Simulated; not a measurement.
Reactions of CH$_{8}$AlNSi, SMILES `C[SiH](N)[AlH2]`.

Isolated molecules relaxed with PBE0-D4/def2-TZVP; ΔE leaves out vibrations. CCSD(T)/CBS adds triple-zeta CCSD(T) − MP2 to the extrapolated MP2 energy (def2 sets, frozen cores). This one scheme is used for every species. Double bonds are as drawn, so ΔE can hold a change between cis and trans. DFT in def2-TZVPP. B3LYP here is the variant with VWN-RPA as its local correlation; programs differ in this. Elements past krypton have def2 core potentials. For Mo outer-core shells are correlated without core-valence functions, which leaves a few kJ/mol of doubt a bond. Each species was taken in one conformer, which may not be the lowest. Close contacts that the SMILES don't draw, and that count in the energies: S···Al 2.50 Å in `[AlH2][O]CS[SiH3]`.

| reaction | CCSD(T)/CBS(def2) (kJ/mol) |
| --- | --- |
| `C[SiH](N)[AlH2]` + `NBF` → `CNBF` + `N[SiH2][AlH2]` | 74 |
| `C[SiH](N)[AlH2]` + `OCS[SiH3]` → `[AlH2][O]CS[SiH3]` + `C[SiH2]N` | -174 |
| `C[SiH](N)[AlH2]` + `O/C=C/BF` → `O/C=[CH]\[AlH2]` + `C[SiH](N)BF` | 47 |
| `C[SiH](N)[AlH2]` + `[NH]=[Mo](=[NH])([OH])[Cl]` → `C[SiH]([AlH2])Cl` + `[NH]=[Mo](=[NH])([NH2])[OH]` | ? |
| `C[SiH](N)[AlH2]` + `SBS` → `[AlH2][S]BS` + `C[SiH2]N` | -119 |
| `C[SiH](N)[AlH2]` + `CC` → `C[CH2][AlH2]` + `C[SiH2]N` | 5 |
| `C[SiH](N)[AlH2]` + NH₃ → `C[SiH](N)N` + `[AlH3]` | ? |

(1) Fill in the missing values. (Best estimate.)

Largest T1 diagnostic: 0.022, for `[NH]=[Mo](=[NH])([NH2])[OH]`.

Answers

(1) The program gave: `C[SiH](N)[AlH2]` + `[NH]=[Mo](=[NH])([OH])[Cl]` → `C[SiH]([AlH2])Cl` + `[NH]=[Mo](=[NH])([NH2])[OH]`: +13.7 kJ/mol; `C[SiH](N)[AlH2]` + NH₃ → `C[SiH](N)N` + `[AlH3]`: -74.4 kJ/mol.

Wall times of runs on species here (4 to 12 atoms): PBE0-D4/def2-TZVPP single point (20 runs), 0.35 to 5.5 s each; PBE0-D4/def2-TZVP vibrational analysis (17 runs), 6 s to 3.5 min each. They ran on 2 to 4 threads of various AMD EPYC and Arm Neoverse processors (where recorded). Some hosts were shared with other jobs. The program was a development build.
